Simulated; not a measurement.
Molecular dynamics of BFH$_{6}$SiSn

input.yaml

```yaml
crystal:
  periodic: [false, false, false]
  atoms:
    - { symbol: F, position_ang: [-1.917314, 1.086996, 0.355455] }
    - { symbol: Si, position_ang: [-0.775372, 1.351889, -0.790883] }
    - { symbol: B, position_ang: [0.811985, 0.200889, -0.431624] }
    - { symbol: Sn, position_ang: [0.674795, -1.241663, 1.192833] }
    - { symbol: H, position_ang: [-1.42931, 1.121529, -2.113731] }
    - { symbol: H, position_ang: [-0.364534, 2.788759, -0.702419] }
    - { symbol: H, position_ang: [1.7454, 0.069335, -1.185194] }
    - { symbol: H, position_ang: [-0.056884, -1.873385, -0.315012] }
    - { symbol: H, position_ang: [-0.547305, -1.246076, 2.378972] }
    - { symbol: H, position_ang: [1.94154, -2.309473, 1.614503] }
basis:
  gaussian: { orbitals: def2-SVP }
hamiltonian:
  xc: r2scan
md:
  timestep: 0.5
  n_steps: 200
  ensemble: nve
  temperature: 300.0
  initial_velocities: maxwell_boltzmann
  seed: 7846
```

Command:

```bash
$ dft run input.yaml --threads 2 --pin off --max-ram 3072MiB --backend cpu --events-out ev --progress --plain --runs-dir out
```

It starts at the highest image of a converged band. Of that band: Beside the main top the profile has a ripple of under 15 meV (maxima at images 2, 4), which may be a very shallow well or noise. A vibrational analysis at the climbing image gives one clearly imaginary mode, 438i cm⁻¹: a first-order saddle point.

Output, in part (one step line in 7, the closing report, with atoms numbered from 0):

```
md step     0: t =     0.00 fs  T =   300.0 K  F+E_penalty+E_count = -17193.75917831 eV  E_kin = 0.310224 eV  conserved = -17193.44895432 eV  (28 SCF iters)
md step     7: t =     3.50 fs  T =   183.7 K  F+E_penalty+E_count = -17193.63800980 eV  E_kin = 0.189938 eV  conserved = -17193.44807227 eV  (31 SCF iters)
md step    14: t =     7.00 fs  T =   176.4 K  F+E_penalty+E_count = -17193.63115131 eV  E_kin = 0.182446 eV  conserved = -17193.44870497 eV  (31 SCF iters)
md step    21: t =    10.50 fs  T =    94.9 K  F+E_penalty+E_count = -17193.54638348 eV  E_kin = 0.098184 eV  conserved = -17193.44819938 eV  (31 SCF iters)
md step    28: t =    14.00 fs  T =   122.6 K  F+E_penalty+E_count = -17193.57520895 eV  E_kin = 0.126830 eV  conserved = -17193.44837916 eV  (31 SCF iters)
md step    35: t =    17.50 fs  T =   182.7 K  F+E_penalty+E_count = -17193.63742935 eV  E_kin = 0.188882 eV  conserved = -17193.44854695 eV  (30 SCF iters)
md step    42: t =    21.00 fs  T =   185.4 K  F+E_penalty+E_count = -17193.64012636 eV  E_kin = 0.191706 eV  conserved = -17193.44842003 eV  (31 SCF iters)
md step    49: t =    24.50 fs  T =   207.9 K  F+E_penalty+E_count = -17193.66349578 eV  E_kin = 0.215021 eV  conserved = -17193.44847504 eV  (29 SCF iters)
md step    56: t =    28.00 fs  T =   227.6 K  F+E_penalty+E_count = -17193.68369455 eV  E_kin = 0.235365 eV  conserved = -17193.44832906 eV  (28 SCF iters)
md step    63: t =    31.50 fs  T =   289.4 K  F+E_penalty+E_count = -17193.74768016 eV  E_kin = 0.299225 eV  conserved = -17193.44845563 eV  (30 SCF iters)
md step    70: t =    35.00 fs  T =   363.8 K  F+E_penalty+E_count = -17193.82476685 eV  E_kin = 0.376172 eV  conserved = -17193.44859525 eV  (29 SCF iters)
md step    77: t =    38.50 fs  T =   358.9 K  F+E_penalty+E_count = -17193.81960276 eV  E_kin = 0.371169 eV  conserved = -17193.44843384 eV  (29 SCF iters)
md step    84: t =    42.00 fs  T =   323.3 K  F+E_penalty+E_count = -17193.78278877 eV  E_kin = 0.334365 eV  conserved = -17193.44842351 eV  (29 SCF iters)
md step    91: t =    45.50 fs  T =   297.5 K  F+E_penalty+E_count = -17193.75621854 eV  E_kin = 0.307638 eV  conserved = -17193.44858074 eV  (29 SCF iters)
md step    98: t =    49.00 fs  T =   246.4 K  F+E_penalty+E_count = -17193.70296865 eV  E_kin = 0.254829 eV  conserved = -17193.44813944 eV  (28 SCF iters)
md step   105: t =    52.50 fs  T =   307.4 K  F+E_penalty+E_count = -17193.76667173 eV  E_kin = 0.317850 eV  conserved = -17193.44882183 eV  (28 SCF iters)
md step   112: t =    56.00 fs  T =   217.9 K  F+E_penalty+E_count = -17193.67351613 eV  E_kin = 0.225357 eV  conserved = -17193.44815907 eV  (29 SCF iters)
md step   119: t =    59.50 fs  T =   243.4 K  F+E_penalty+E_count = -17193.70032717 eV  E_kin = 0.251666 eV  conserved = -17193.44866068 eV  (30 SCF iters)
md step   126: t =    63.00 fs  T =   191.6 K  F+E_penalty+E_count = -17193.64640116 eV  E_kin = 0.198098 eV  conserved = -17193.44830350 eV  (30 SCF iters)
md step   133: t =    66.50 fs  T =   207.5 K  F+E_penalty+E_count = -17193.66307717 eV  E_kin = 0.214609 eV  conserved = -17193.44846844 eV  (30 SCF iters)
md step   140: t =    70.00 fs  T =   254.2 K  F+E_penalty+E_count = -17193.71143103 eV  E_kin = 0.262842 eV  conserved = -17193.44858917 eV  (31 SCF iters)
md step   147: t =    73.50 fs  T =   221.9 K  F+E_penalty+E_count = -17193.67776185 eV  E_kin = 0.229454 eV  conserved = -17193.44830749 eV  (30 SCF iters)
md step   154: t =    77.00 fs  T =   223.6 K  F+E_penalty+E_count = -17193.67992978 eV  E_kin = 0.231222 eV  conserved = -17193.44870791 eV  (29 SCF iters)
md step   161: t =    80.50 fs  T =   159.6 K  F+E_penalty+E_count = -17193.61327056 eV  E_kin = 0.165027 eV  conserved = -17193.44824354 eV  (29 SCF iters)
md step   168: t =    84.00 fs  T =   190.5 K  F+E_penalty+E_count = -17193.64539189 eV  E_kin = 0.196986 eV  conserved = -17193.44840544 eV  (30 SCF iters)
md step   175: t =    87.50 fs  T =   263.4 K  F+E_penalty+E_count = -17193.72084243 eV  E_kin = 0.272411 eV  conserved = -17193.44843159 eV  (31 SCF iters)
md step   182: t =    91.00 fs  T =   334.8 K  F+E_penalty+E_count = -17193.79483651 eV  E_kin = 0.346236 eV  conserved = -17193.44860065 eV  (30 SCF iters)
md step   189: t =    94.50 fs  T =   339.6 K  F+E_penalty+E_count = -17193.79953297 eV  E_kin = 0.351175 eV  conserved = -17193.44835747 eV  (31 SCF iters)
md step   196: t =    98.00 fs  T =   353.4 K  F+E_penalty+E_count = -17193.81410550 eV  E_kin = 0.365419 eV  conserved = -17193.44868663 eV  (29 SCF iters)
md step   200: t =   100.00 fs  T =   303.0 K  F+E_penalty+E_count = -17193.76164439 eV  E_kin = 0.313328 eV  conserved = -17193.44831593 eV  (28 SCF iters)
Total energy: -17193.76165720 eV, -631.8590865519 hartree
Atom 0 at    -2.006574     0.983540     0.241605 Å, force     0.892717     0.184007    -0.505841 eV/Å
Atom 1 at    -0.739179     1.464505    -0.751634 Å, force    -1.586147     0.398869     0.839594 eV/Å
Atom 2 at     0.765770     0.192564    -0.557142 Å, force     0.505248    -0.103972     0.365328 eV/Å
Atom 3 at     0.681492    -1.260983     1.197124 Å, force     0.508652     0.086238     0.661132 eV/Å
Atom 4 at    -1.337662     1.402253    -2.122491 Å, force     0.174369     0.095237    -0.074437 eV/Å
Atom 5 at    -0.511621     2.929627    -0.332155 Å, force     0.220455    -0.720481    -0.335799 eV/Å
Atom 6 at     1.711296     0.207845    -1.309875 Å, force    -0.039536    -0.021573     0.003455 eV/Å
Atom 7 at    -0.750173    -2.179959     1.023738 Å, force     0.052596    -0.208574    -0.018645 eV/Å
Atom 8 at     0.434936    -0.386443     2.704252 Å, force     0.021874    -0.096496    -0.485774 eV/Å
Atom 9 at     2.123004    -2.245892     1.606620 Å, force    -0.750226     0.386745    -0.449013 eV/Å
Dipole moment:     0.343620     0.072100    -0.311416 e Å
```

All steps were run. The conserved energy stayed within 0.09 meV per atom of its start (net change 0.064 meV per atom), so the integration is sound. A run of 0.1 ps of so small a system gives no equilibrium averages. The orbitals stay closed-shell, which can raise the energy where a bond breaks towards radicals; this wasn't checked here.

The step under study would form B3–H8 and break Sn4–H8. These pairs go: B3–H8 2.25 → 3.23 Å, Sn4–H8 1.79 → 1.71 Å. In the last frame they stand as before the step (other bonds may differ from the relaxed reactants and products). It ends as one piece, BFH6SiSn. Pairs count as bonded within 1.25 times the sum of covalent radii (0.12 Å more for H–H).

Last frame:

```xyz
10
Properties=species:S:1:pos:R:3
F -2.007 0.984 0.242
Si -0.739 1.464 -0.752
B 0.766 0.193 -0.557
Sn 0.681 -1.261 1.197
H -1.338 1.402 -2.123
H -0.512 2.930 -0.332
H 1.711 0.208 -1.310
H -0.750 -2.180 1.024
H 0.435 -0.386 2.704
H 2.123 -2.246 1.607
```

Run time: 6.8 min on 2 threads of AMD EPYC 9R14 (Zen 4), with other jobs on the host, peak memory 0.2 GiB.
